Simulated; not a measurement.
Values are calculated unless marked as measured or tabulated.
Q: All-electron atom: Rn30+ in [Kr] 4d10 4f10. Code: a radial shooting solver on a logarithmic mesh with Libxc functionals. Model: Dirac Kohn-Sham, LB94 model potential, spin-unpolarised, spherical densities, finite nucleus; open shells fill j = l - 1/2 first; Fermi nuclear charge, rms radius 5.6915 fm. Some entries of the table are withheld. Estimate them.

| orbital | occ. | eigenvalue (eV) | r(max) (bohr) | <r^2> (bohr^2) |
|---|---|---|---|---|
| 1s1/2 | 2 | -99654.75 | 0.009120 | 0.0003146 |
| 2s1/2 | 2 | -18950.62 | 0.05359 | 0.004680 |
| 2p1/2 | 2 | -18295.94 | 0.03880 | 0.003260 |
| 2p3/2 | 4 | -15523.18 | 0.04702 | 0.004432 |
| 3s1/2 | 2 | -5378.454 | (1) | 0.03016 |
| 3p1/2 | 2 | -5076.503 | 0.1400 | 0.02722 |
| 3p3/2 | 4 | -4447.176 | 0.1564 | 0.03335 |
| 3d3/2 | 4 | -3950.417 | 0.1209 | 0.02523 |
| 3d5/2 | 6 | -3818.198 | 0.1253 | 0.02687 |
| 4s1/2 | 2 | -1964.805 | 0.3343 | 0.1378 |
| 4p1/2 | 2 | (2) | 0.3303 | 0.1375 |
| 4p3/2 | 4 | (3) | 0.3616 | 0.1634 |
| 4d3/2 | 4 | -1444.655 | 0.3489 | 0.1615 |
| 4d5/2 | 6 | -1412.230 | 0.3580 | 0.1694 |
| 4f5/2 | 6 | -1129.608 | 0.3023 | 0.1552 |
| 4f7/2 | 4 | -1120.949 | 0.3061 | 0.1586 |

A: 
(1) 3s1/2 r(max) (bohr): 0.1508
(2) 4p1/2 eigenvalue (eV): -1830.761
(3) 4p3/2 eigenvalue (eV): -1663.874

Time and hardware: the run behind this needed 0.16 s of wall time on one thread (processor not recorded).
